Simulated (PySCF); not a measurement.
Two species compared at the same levels of theory.

First species: CH11NSi3.
Geometry (GFN2-xTB, Å), atoms numbered from 1 in this order:
```xyz
16
CH11NSi3 angstrom
Si    -2.5677   -0.2089    0.2009
N     -1.0446    0.5836    0.2099
C     -0.2113    0.7558   -0.9659
Si     1.6304    0.7149   -0.4519
Si     2.0582   -1.2203    0.7327
H     -2.3267   -1.4985   -0.4483
H     -2.9131   -0.3235    1.6157
H     -3.6511    0.4793   -0.5222
H     -0.9074    1.3355    0.8680
H     -0.4645    1.6804   -1.5011
H     -0.4335   -0.0640   -1.6507
H      2.4205    0.8890   -1.6806
H      1.8617    1.9437    0.3296
H      3.4339   -1.2315    1.2454
H      1.1838   -1.3951    1.8945
H      1.9239   -2.4315   -0.0850
```

Second species: C5H9ClSSi.
Structure used (GFN2-xTB), in Å, numbered top down from 1:
```
atom  x, y, z in Å
C1     3.259    0.194   -0.193
S2     2.250   -1.223    0.332
C3     0.655   -0.652   -0.047
C4     0.219    0.499   -0.589
Si5   -1.595    0.011   -0.452
C6    -2.711    0.964    0.749
Cl7   -2.604   -0.352   -2.175
C8    -0.572   -1.478    0.236
H9     4.294   -0.073   -0.004
H10    3.104    0.371   -1.253
H11    2.983    1.067    0.391
H12    0.805    1.336   -0.927
H13   -2.909    1.962    0.373
H14   -3.668    0.465    0.875
H15   -2.248    1.061    1.726
H16   -0.593   -2.403   -0.337
H17   -0.675   -1.738    1.287
```

Levels: CAM-B3LYP/def2-SVPD for dipole moment, HOMO energy, LUMO energy, HOMO–LUMO gap, static isotropic polarisability and electronic spatial extent ⟨r²⟩ about the centre of nuclear charge; TDDFT CAM-B3LYP/def2-SVPD for lowest singlet excitation; TDA CAM-B3LYP/def2-SVPD for lowest triplet excitation (Tamm–Dancoff); GFN2-xTB for rotational constant A and rotational constant C. Geometries: GFN2-xTB. All species are isolated and taken at one optimised geometry, non-relativistic unless stated. Electronic properties by PySCF.

The conformers computed, where there is a choice (atom-mapped SMILES and torsion angles):
- `[SiH3:1][NH:2][CH2:3][SiH2:4][SiH3:5]`: Si1–N2–C3–Si4 -148°, N2–C3–Si4–Si5 54°
- `[CH3:1][S:2][C:3]1=[CH:4][Si@@:5]([CH3:6])([Cl:7])[CH2:8]1`: C1–S2–C3–C4 1°

Values for the first species:

* Dipole moment: 0.90 D
* HOMO energy: -8.05 eV
* LUMO energy: 0.77 eV
* HOMO–LUMO gap: 8.82 eV
* Lowest singlet excitation: 5.59 eV
* Lowest triplet excitation (Tamm–Dancoff): 5.33 eV
* Static isotropic polarisability: 104.7 au
* Electronic spatial extent ⟨r²⟩ about the centre of nuclear charge: 1346 bohr²
* Rotational constant A: 3.706 GHz
* Rotational constant C: 0.887 GHz

Problem. Estimate the same properties for the second species, and the change in each.

Solution. 
| property | first | second | second less first |
| --- | --- | --- | --- |
| dipole moment | 0.90 D | 2.09 D | +1.19 D |
| HOMO energy | -8.05 eV | -7.69 eV | +0.36 eV |
| LUMO energy | 0.77 eV | 0.86 eV | +0.09 eV |
| HOMO–LUMO gap | 8.82 eV | 8.55 eV | -0.27 eV |
| lowest singlet excitation | 5.59 eV | 5.53 eV | -0.06 eV |
| lowest triplet excitation (Tamm–Dancoff) | 5.33 eV | 3.98 eV | -1.35 eV |
| static isotropic polarisability | 104.7 au | 119.4 au | +14.7 au |
| electronic spatial extent ⟨r²⟩ about the centre of nuclear charge | 1346 bohr² | 2107 bohr² | +761 bohr² |
| rotational constant A | 3.706 GHz | 2.526 GHz | -1.180 GHz |
| rotational constant C | 0.887 GHz | 0.547 GHz | -0.340 GHz |

On the first: S1 lies 3.23 eV below the HOMO–LUMO gap; its leading configuration is HOMO→LUMO, weight 0.87. The 8 singlets span 5.59 to 7.31 eV, and their oscillator strengths add up to 0.17.

On the second: No computed singlet falls in the visible range (750 to 380 nm, 1.65 to 3.26 eV); S1 lies 2.27 eV above its blue end. The principal polarisabilities are 98.0, 104.4 and 155.7 au; their mean is the isotropic value.

Time and hardware: of two timed runs behind this (TDDFT CAM-B3LYP/def2-SVPD; inputs of 16 to 17 atoms), the shorter needed 76 s of wall time and the longer 2.5 min, on one thread of Arm Neoverse N1. The hosts were shared, so the times are rough.
